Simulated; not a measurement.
A set of 12 reactions (ligand exchange), with CCSD(T)/CBS values in kJ/mol:

| reaction | ΔE |
| --- | --- |
| `C[CH2][Al]([F])[Br]` + NH₃ → `[NH2][Al]([F])[Br]` + `CC` | -97.3 |
| `[F][Hf]([F])([Cl])[I]` + H₂S → `[F][Hf]([F])([SH])[Cl]` + HI | 57.7 |
| `[F][Zr]([F])([F])[Cl]` + `CC(C)(C)N` → `CC(C)(C)[NH][Zr]([F])([F])[F]` + HCl | 78.4 |
| `[F][Ge]([F])([F])[GeH3]` + `[GeH3][TeH]` → `[GeH3][Te][GeH3]` + `[F][GeH]([F])[F]` | -32.6 |
| `[GeH3][GeH2][SiH2][GeH2][GeH3]` + `NBS` → `NB[S][GeH3]` + `[GeH3][SiH2][GeH2][GeH3]` | -2.8 |
| `[SiH3]O[Si]O[SiH3]` + `[NH2][In]([OH])[SH]` → `[NH2][In]([SH])[O][SiH3]` + `O[Si]O[SiH3]` | -13.4 |
| `[SiH3][O][Mg][N]([SiH3])[SiH3]` + NH₃ → `[NH2][Mg][O][SiH3]` + `[SiH3]N[SiH3]` | 45.4 |
| `CS[Si]SC` + NH₃ → `CS[Si]N` + CH₃SH | -19.7 |
| `[CH3][Ga]([SiH3])[SH]` + HBr → `[CH3][Ga]([SH])[Br]` + SiH₄ | -120.5 |
| `C[SiH](O)C=O` + H₂S → `O=C[SiH](O)S` + CH₄ | -67.5 |
| `C=C[Si](N)(N)Cl` + HCl → `N[Si](N)(Cl)Cl` + `C=C` | -97.9 |
| `[Cl][Sb]([Cl])[Cl]` + CH₃OH → `C[O][Sb]([Cl])[Cl]` + HCl | 30.1 |

Program: an electronic-structure code. Geometries: PBE0-D4/def2-TZVP. ΔE: electronic, gas phase. CCSD(T)/CBS adds triple-zeta CCSD(T) − MP2 to the extrapolated MP2 energy (def2 sets, frozen cores). This one scheme is used for every species. Functionals use def2-TZVPP. B3LYP here is the variant with VWN-RPA as its local correlation; programs differ in this. Elements past krypton have def2 core potentials. For Br, Ga, Ge, Hf, I, In, Mg, Sb, Te, Zr outer-core shells are correlated without core-valence functions, which leaves a few kJ/mol of doubt a bond. Scalar relativity is left out up to krypton. One conformer a species, not always the lowest.

Q: Give the mean, mean absolute and largest difference (level minus CCSD(T)/CBS, kJ/mol) for: PBE-D4, B3LYP-D4, ωB97X-V, ωB97M-V, B2PLYP, PBE, B3LYP, HF/def2-TZVPP, CCSD/def2-TZVPP, CCSD(T)/def2-TZVPP, HF/def2-QZVPP, MP2/def2-QZVPP, MP2/CBS(def2), CCSD/CBS(def2). (An estimate is asked.)

A: Computed: 
| level | mean | mean absolute | largest |
| --- | --- | --- | --- |
| PBE-D4 | 3.7 | 7.1 | 14.4 |
| B3LYP-D4 | 0.4 | 3.6 | -10.3 |
| ωB97X-V | -1.7 | 4.1 | -11.4 |
| ωB97M-V | -1.0 | 3.9 | -11.4 |
| B2PLYP | -1.8 | 5.0 | -12.4 |
| PBE | 3.2 | 7.6 | 13.7 |
| B3LYP | -0.5 | 8.0 | -17.5 |
| HF/def2-TZVPP | -5.8 | 15.0 | 30.3 |
| CCSD/def2-TZVPP | -1.9 | 3.3 | -10.5 |
| CCSD(T)/def2-TZVPP | -1.2 | 2.5 | -5.7 |
| HF/def2-QZVPP | -5.5 | 15.3 | 31.9 |
| MP2/def2-QZVPP | -2.3 | 3.4 | -9.9 |
| MP2/CBS(def2) | -1.9 | 3.5 | -10.8 |
| CCSD/CBS(def2) | -0.7 | 2.2 | -7.2 |

The largest T1 diagnostic in the set is 0.017, for `[F][Zr]([F])([F])[Cl]` (customary mark 0.02).

CCSD(T)/CBS is a level of theory with its own doubt, and the functionals carry their triple-zeta basis error, so these figures describe this set and don't rank the functionals.

Wall-clock times of runs on species here (2 to 19 atoms): PBE-D4/def2-TZVPP single point (43 runs), 0.2 to 16 s each on 2 to 6 threads, plus one NVIDIA H100 GPU for 5 of the runs; B97M-V/def2-TZVPP single point (40 runs), 0.55 to 28 s each on 2 to 6 threads, plus one NVIDIA H100 GPU for 4 of the runs; MP2/def2-QZVPP single point (30 runs), 4.7 to 61 s each on 2 to 6 threads, plus one NVIDIA H100 GPU for 6 of the runs; PBE0-D4/def2-TZVP vibrational analysis (36 runs), 1.5 s to 5.2 min each on 2 to 4 threads, plus one NVIDIA H100 GPU for 3 of the runs. They ran on various AMD EPYC, Arm Neoverse and Intel Xeon processors (where recorded). Some hosts and some GPUs were shared, so the times are rough. The program was a development build.
